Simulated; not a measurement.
Dispersion coefficients C6 (hartree bohr^6) between ground-configuration atoms and ions, from the Casimir-Polder integral (3/pi) of alpha_A(iw) alpha_B(iw). All-electron calculation, scalar-relativistic Kohn-Sham, LB94 model potential, spin-polarised, spherical densities, finite nucleus; open shells are filled with parallel spins first (spin-orbit coupling, left out, can overturn this in heavy ions); Fermi nuclear charge, rms radius of each element as measured or else 0.836 A^(1/3) + 0.57 fm. Program: a radial shooting solver on a logarithmic mesh with Libxc functionals. Response by self-consistent Sternheimer equations with the Hartree and adiabatic LDA kernel, the relativistic mass of each level held fixed and spin-orbit coupling left out. For heavy and open-shell atoms this level of theory can miss by tens of per cent.

C6       P+    F2+   Fe2+    Zr+     Cu      W     Fm
P+    73.51
F2+   9.281  1.552
Fe2+  24.43  3.949  10.08
Zr+   157.8  18.62  49.49  367.5
Cu    106.1  12.78  33.87  244.0  162.5
W     209.4  25.12  66.62  477.2  318.1  623.6
Fm    254.1  29.74  79.15  600.0  397.8  776.6  982.0

Static polarisabilities (bohr^3): P+ ([Ne] 3s2 3p2) 14.34, F2+ ([He] 2s2 2p3) 1.235, Fe2+ ([Ar] 3d6) 3.459, Zr+ ([Kr] 4d2 5s1) 46.70, Cu ([Ar] 3d10 4s1) 29.20, W ([Xe] 4f14 5d4 6s2) 54.81, Fm ([Rn] 5f12 7s2) 79.57. The combination rule 2 Ca Cb / ((alpha_b/alpha_a) Ca + (alpha_a/alpha_b) Cb) gives 11.58 for F2+-Cu, against 12.78 from the integral.

Time and hardware: 7 timed runs behind this needed 0.18 to 2.6 s of wall time each (median 0.63 s), on one thread (processor not recorded).
